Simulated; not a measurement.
Compare A (`O[Si]1(F)CS1`) with its isomer B (`O[C@@H]1S[Si@H]1F`).

Gas-phase electronic energies from the program, PBE0-D4/def2-TZVP geometries. CBS: MP2 limit from def2 TZ/QZ plus the TZ coupled-cluster correction, frozen cores. Functionals use def2-TZVPP. B3LYP here is the variant with VWN-RPA as its local correlation; programs differ in this. Each species was taken in one conformer, which may not be the lowest.

A:

```xyz
8

O    -0.6966   -1.6824    0.6526
Si   -0.6644   -0.1636    0.0890
F    -2.0072    0.4869    0.6044
C     0.8076    0.8843   -0.0441
S     0.1211    0.3262   -1.7472
H    -0.1059   -2.3104    0.2322
H     1.8065    0.4977    0.1350
H     0.7389    1.9612    0.0782
```

B:

Z-matrix (Å, degrees):
```
C
S 1 1.937
Si 1 1.834 2 66.1
O 1 1.373 2 116.7 3 -113.1
H 1 1.089 2 107.6 3 115.7
F 3 1.589 1 119.8 2 109.2
H 3 1.470 1 121.8 2 -110.5
H 4 0.963 1 109.6 2 -77.6
```

**Question.** Which isomer does CCSD(T)/CBS put lower? Give the gap. (Estimate.)

**Answer.** The calculation gave: A, by 45.7 kcal/mol.

**Question.** Give E(B) − E(A) in kcal/mol with CCSD/def2-TZVPP, B2PLYP, CCSD(T)/def2-TZVPP, B3LYP-D4, CCSD(T)/def2-SVP, PBE-D4, LDA (SPW92). (Estimate.)

**Answer.** The calculation gave: CCSD/def2-TZVPP 46.3, B2PLYP 44.8, CCSD(T)/def2-TZVPP 45.5, B3LYP-D4 43.4, CCSD(T)/def2-SVP 38.3, PBE-D4 40.1, LDA (SPW92) 40.0. None reverses the order clearly.

**Question.** Does the order hold for the free energy at 298.15 K (harmonic terms from PBE0-D4)? (Estimate.)

**Answer.** The program gave: Yes: G(B) − G(A) = +44.8 kcal/mol, for one conformer each.

Largest T1 diagnostic: 0.013.

Leaving LDA and LC-ωPBE aside and taking each functional with its dispersion term where it has one, the values, not all of them listed here, spread over 6.1 kcal/mol, from revPBE-D4 to BHLYP-D4. In def2-TZVPP, CCSD(T) changes the Hartree–Fock value by −2.4 kcal/mol (the triples alone add −0.8 kcal/mol) and MP2 changes it by −0.9 kcal/mol.

Wall times of runs on species here (8 atoms): revPBE-D4/def2-TZVPP single point (2 runs), 2 to 2.7 s each; LC-wPBE/def2-TZVPP single point (2 runs), 2.7 to 3.5 s each; BHLYP-D4/def2-TZVPP single point (2 runs), 3.2 to 4.4 s each; CCSD(T)/def2-SVP single point (2 runs), 3.5 to 4.5 s each; PBE0-D4/def2-TZVP relaxation (2 runs), 38 to 43 s each; PBE0-D4/def2-TZVP vibrational analysis (2 runs), 2 to 2.7 min each. They ran on 2 threads of AMD EPYC 9B14 or Arm Neoverse V2. The hosts were shared with other jobs. The program was a development build.
